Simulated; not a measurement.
Species: C4H12Zr, charge 0, multiplicity 1. 
Geometry from a B3LYP-D3(BJ)/def2-TZVP optimisation:
```xyz
17

Zr     0.0000     0.0000     0.0000
C      1.5482     0.9889    -1.2650
H      1.5112     0.6211    -2.2969
H      2.5562     0.7978    -0.8789
H      1.4025     2.0751    -1.2928
C      0.9940    -1.1092     1.6604
H      0.6797    -0.7247     2.6376
H      2.0847    -1.0176     1.6013
H      0.7469    -2.1766     1.6271
C     -1.1783    -1.4261    -1.2461
H     -2.2435    -1.1674    -1.2442
H     -1.0838    -2.4519    -0.8713
H     -0.8355    -1.4189    -2.2873
C     -1.3638     1.5464     0.8507
H     -1.0758     2.5521     0.5233
H     -1.3426     1.5338     1.9466
H     -2.4001     1.3774     0.5355
```

Quantity: vertical ionisation energy (to the doublet state of charge +1; each state is the SCF solution reached for its spin; the molecule has degenerate orbitals, so one determinant may break the symmetry), in eV. Cores are frozen in the correlated levels unless marked. Open shells are spin-unrestricted. No spin-orbit coupling. The frozen core is the preceding noble-gas configuration, with the filled d and f shells of earlier blocks. In def2 rows, elements after Kr have scalar-relativistic effective core potentials. Basis-set limits of correlation are two-point, X^-3; Hartree-Fock from the larger set. [CCSD(T)-MP2]/basis is that difference in the basis named.

```tsv
level	program	vertical ionisation energy (eV)
HF/def2-SVPD	unnamed code	8.40
HF/def2-TZVPPD	unnamed code	8.32
HF/def2-QZVPPD	unnamed code	8.33
SVWN5/def2-TZVPD	unnamed code	8.79
```

**Question.** Predict the RI-MP2/CBS(def2-TZVPPD,def2-QZVPPD)+[CCSD(T)-MP2]/def2-TZVPPD result.

**Answer.** 9.55 eV, so SVWN5/def2-TZVPD differs from it by -0.76 eV.
